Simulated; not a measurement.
Reactions of C₂H₉FSi₂, SMILES `C[SiH2][SiH2]CF`.

Calculated with an electronic-structure code (gas phase, PBE0-D4/def2-TZVP geometries, no zero-point term in ΔE). CBS: MP2 limit from def2 TZ/QZ plus the TZ coupled-cluster correction, frozen cores. This one scheme is used for every species, atoms too. For atomizations the MP2-based limit and the directly extrapolated one differ by several kJ/mol either way, and by 10 to 25 for some Ge, Se and Sn compounds, so smaller differences from it don't rank the levels. Functionals use def2-TZVPP. B3LYP here is the variant with VWN-RPA as its local correlation; programs differ in this. No spin–orbit coupling; open shells (•) take unrestricted orbitals. Spin–orbit coupling would lower the free atoms: a little for C, F, Si. For Ga, Ge outer-core shells are correlated without core-valence functions, so the limit isn't a true one: a few kJ/mol of doubt a bond, and 10 to 20 or more in all where bonds break to atoms. Scalar relativity is left out up to krypton. One conformer a species, not always the lowest. Close contacts that the SMILES don't draw, and that count in the energies: F···B 1.84 Å in `B[SiH2][SiH2]CF`.

```
                                                                     reaction  CCSD(T)/CBS(def2) (kJ/mol)
    `C[SiH2][SiH2]CF` + `S[SiH2][GaH2]` → `C[SiH2]S[SiH2][GaH2]` + `FC[SiH3]`                         -75
                            `C[SiH2][SiH2]CF` + H₂S → `C[SiH2][SiH2]S` + `CF`                         -80
                        `C[SiH2][SiH2]CF` + `C=N` → `C=N[SiH2]CF` + `C[SiH3]`                         -38
                                 `C[SiH2][SiH2]CF` → 2 C• + F• + 9 H• + 2 Si•                        4783
                                       `C[SiH2][SiH2]CF` → `C[SiH]([SiH3])CF`                          -3
                            `C[SiH2][SiH2]CF` + BH₃ → `B[SiH2][SiH2]CF` + CH₄                         -12
                                    `C[SiH2][SiH2]CF` → `CC(F)([SiH3])[SiH3]`                           ?
                     `C[SiH2][SiH2]CF` → `C[SiH2][SiH2]F` + `[CH2]` (triplet)                           ?
`C[SiH2][SiH2]CF` + `B[O][GeH2][CH3]` → `C[SiH2][O][GeH2][CH3]` + `B[SiH2]CF`                           ?
      `C[SiH2][SiH2]CF` + `[NH2][AlH][OH]` → `C[SiH2][AlH][OH]` + `N[SiH2]CF`                          47
```

(1) Fill in the missing values. (Estimate.)

Largest T1 diagnostic: 0.014, for `B[SiH2][SiH2]CF`.

## Answers

(1) The program gave: `C[SiH2][SiH2]CF` → `CC(F)([SiH3])[SiH3]`: +44.2 kJ/mol; `C[SiH2][SiH2]CF` → `C[SiH2][SiH2]F` + `[CH2]` (triplet): +238.2 kJ/mol; `C[SiH2][SiH2]CF` + `B[O][GeH2][CH3]` → `C[SiH2][O][GeH2][CH3]` + `B[SiH2]CF`: +59.8 kJ/mol.

Wall times of runs on species here (3 to 15 atoms): PBE0-D4/def2-TZVPP single point (23 runs), 0.25 to 6.5 s each on 2 to 4 threads, plus one NVIDIA H100 GPU for 2 of the runs; PBE0-D4/def2-TZVP relaxation (23 runs), 0.6 to 91 s each on 2 to 4 threads, plus one NVIDIA H100 GPU for 2 of the runs; CCSD(T)/def2-TZVPP single point (23 runs), 0.3 s to 15 min each on 2 to 4 threads, plus one NVIDIA H100 GPU for 2 of the runs; PBE0-D4/def2-TZVP vibrational analysis (18 runs), 1.7 s to 4 min each on 2 to 4 threads, plus one NVIDIA H100 GPU for one of the runs. They ran on various AMD EPYC, Arm Neoverse and Intel Xeon processors (where recorded). Some hosts and some GPUs were shared, so the times are rough. The program was a development build.
